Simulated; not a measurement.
Reaction (substitution at a C–Ga bond): `C[CH2][GaH][SeH]` + `CCC(C)C(=O)O` → `CCOC(=O)C(C)CC` + `[GaH2][SeH]`

Isolated molecules relaxed with PBE0-D4/def2-TZVP; ΔE leaves out vibrations. CBS: MP2 limit from def2 TZ/QZ plus the TZ coupled-cluster correction, frozen cores. Functionals use def2-TZVPP. B3LYP here is the variant with VWN-RPA as its local correlation; programs differ in this. For Ga, Se outer-core shells are correlated without core-valence functions, which leaves a few kJ/mol of doubt a bond. Scalar relativity is left out up to krypton. Each species was taken in one conformer, which may not be the lowest.

`C[CH2][GaH][SeH]`:

Z-matrix (Å, degrees):
```
C
C 1 1.521
H 1 1.093 2 111.7
H 1 1.094 2 111.6 3 -120.0
H 1 1.093 2 111.7 3 120.0
Ga 2 1.971 1 116.2 3 -60.0
H 2 1.096 1 111.0 3 61.7
H 2 1.096 1 111.0 3 178.3
Se 6 2.332 2 119.8 1 -0.2
H 6 1.566 2 126.4 1 179.8
H 9 1.469 6 93.6 2 -0.1
```

`CCC(C)C(=O)O`:

Cartesian coordinates in Å:
```
C 1.984 -0.591 0.047
C 0.548 -0.885 -0.348
C -0.325 0.364 -0.455
C -1.747 0.022 -0.891
C -0.354 1.132 0.842
O -0.052 2.287 0.977
O -0.779 0.379 1.875
H 2.458 0.092 -0.663
H 2.578 -1.507 0.077
H 2.042 -0.129 1.036
H 0.525 -1.388 -1.321
H 0.093 -1.575 0.370
H 0.119 1.052 -1.179
H -1.727 -0.473 -1.864
H -2.365 0.918 -0.980
H -2.221 -0.652 -0.174
H -0.777 0.956 2.651
```

`CCOC(=O)C(C)CC`:

Cartesian coordinates in Å:
```
C -1.004 -0.407 -3.058
C 0.280 -0.169 -2.309
O -0.057 0.132 -0.952
C 0.976 0.363 -0.129
O 2.123 0.324 -0.487
C 0.512 0.689 1.270
C -0.175 2.051 1.288
C -0.391 -0.404 1.838
C 0.261 -1.775 1.867
H -0.785 -0.640 -4.102
H -1.558 -1.244 -2.629
H -1.642 0.478 -3.031
H 0.932 -1.046 -2.325
H 0.848 0.666 -2.726
H 1.429 0.741 1.864
H -0.446 2.320 2.312
H -1.087 2.033 0.688
H 0.479 2.834 0.896
H -1.314 -0.439 1.251
H -0.677 -0.106 2.852
H 1.185 -1.761 2.451
H -0.404 -2.518 2.310
H 0.515 -2.118 0.860
```

`[GaH2][SeH]`:

```xyz
5

Ga    0.060   -0.598    0.405
Se   -0.377    0.654   -1.501
H     0.514    0.151    1.696
H    -0.139   -2.137    0.247
H    -0.059    1.930   -0.848
```

```
             level  ΔE (kJ/mol)  difference from CCSD(T)/CBS
           PBE0-D4         55.8                         -4.9
          B3LYP-D4         51.2                         -9.5
           ωB97M-V         52.2                         -8.5
            B2PLYP         53.0                         -7.7
               PBE         56.1                         -4.6
     HF/def2-TZVPP         36.8                        -23.9
SCS-MP2/def2-TZVPP         56.2                         -4.5
   CCSD/def2-TZVPP         54.2                         -6.5
CCSD(T)/def2-TZVPP         55.2                         -5.5
     MP2/CBS(def2)         69.2                          8.5
       CCSD(T)/CBS         60.7                            0
```

Largest T1 diagnostic among the species: 0.013.

In def2-TZVPP, CCSD(T) changes the Hartree–Fock value by +18.5 kJ/mol (the triples alone add +1.0 kJ/mol) and MP2 changes it by +27.0 kJ/mol.

CCSD(T)/CBS has its own doubt, a few kJ/mol and more with outer-core shells, so smaller differences from it don't rank the levels.

Wall times of runs on species here (5 to 23 atoms): PBE0-D4/def2-TZVPP single point (4 runs), 2 to 9 s each on 2 to 5 threads, plus one NVIDIA H100 GPU for 2 of the runs; B3LYP-D4/def2-TZVPP single point (4 runs), 2.6 to 13 s each on 2 to 5 threads, plus one NVIDIA H100 GPU for 2 of the runs; B97M-V/def2-TZVPP single point (3 runs), 2.9 to 13 s each on 2 to 5 threads, plus one NVIDIA H100 GPU for 2 of the runs; PBE0-D4/def2-TZVP relaxation (4 runs), 12 to 69 s each on 2 to 5 threads, plus one NVIDIA H100 GPU for 2 of the runs; CCSD(T)/def2-TZVPP single point (4 runs), 18 s to 4.4 min each on 2 to 5 threads, plus one NVIDIA H100 GPU for 2 of the runs; PBE0-D4/def2-TZVP vibrational analysis, 51 s on 2 threads. They ran on AMD EPYC 7R13 or Arm Neoverse V2 (where recorded). Some hosts and some GPUs were shared, so the times are rough. The program was a development build.
